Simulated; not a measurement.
Results of a calculation; reference values are marked as such.
Fr41+, 46 electrons, occupied as [Kr] 4d10.

Code: a radial shooting solver on a logarithmic mesh with Libxc functionals. Model: scalar-relativistic Kohn-Sham, LDA (Slater exchange, Perdew-Wang correlation), spin-polarised, spherical densities, point nucleus.

Energy parts (hartree):
| part | energy |
|---|---|
| total | -23228.6300 |
| kinetic | 26911.8889 |
| electron-nucleus | -55288.2882 |
| Hartree | 5489.8989 |
| exchange-correlation | -342.1295 |

Orbitals (lengths in bohr, moments of r in powers of bohr; r(90%) holds 90 % of the orbital's charge):
orbital  occ.  eigenvalue (hartree)  r(90%)       <r^4>      <r^2>  <1/r>
1s          2             -3789.179  0.0273   2.621e-07  0.0003054  111.5
2s          2             -746.4330  0.0970  0.00003690   0.004600  26.23
2p          6             -640.9702  0.0935  0.00003199   0.004009  22.49
3s          2             -232.6189   0.234    0.001273    0.02915  9.760
3p          6             -202.8143   0.242    0.001448    0.03054  8.700
3d         10             -175.0863   0.227    0.001097    0.02523  8.114
4s          2             -98.85294   0.467     0.02081     0.1220  4.547
4p          6             -88.24598   0.494     0.02579     0.1350  4.125
4d         10             -77.40902   0.505     0.02770     0.1373  3.829
5s          0             -53.87602   0.808      0.1923     0.3789  2.515
5p          0             -49.30372   0.854      0.2391     0.4212  2.327

The highest occupied level is 4d at -2106.4 eV. Summed over all electrons, <r^2> = 2.954 bohr^2, which gives a Langevin (diamagnetic) susceptibility term of -2.34 x 10^-6 cm^3/mol. For comparison, the ionisation energy in NIST's Atomic Spectra Database is 2119 eV (theoretical). In exact Kohn-Sham theory the highest level is minus the ionisation energy, but local and semilocal functionals leave it too shallow, through self-interaction and a potential that decays too fast; potentials with the right tail come closer.

Beside tabulated values, note that scalar-relativistic runs lack spin-orbit coupling.

Time and hardware: the run behind this took 0.31 s of wall time on one thread (processor not recorded).
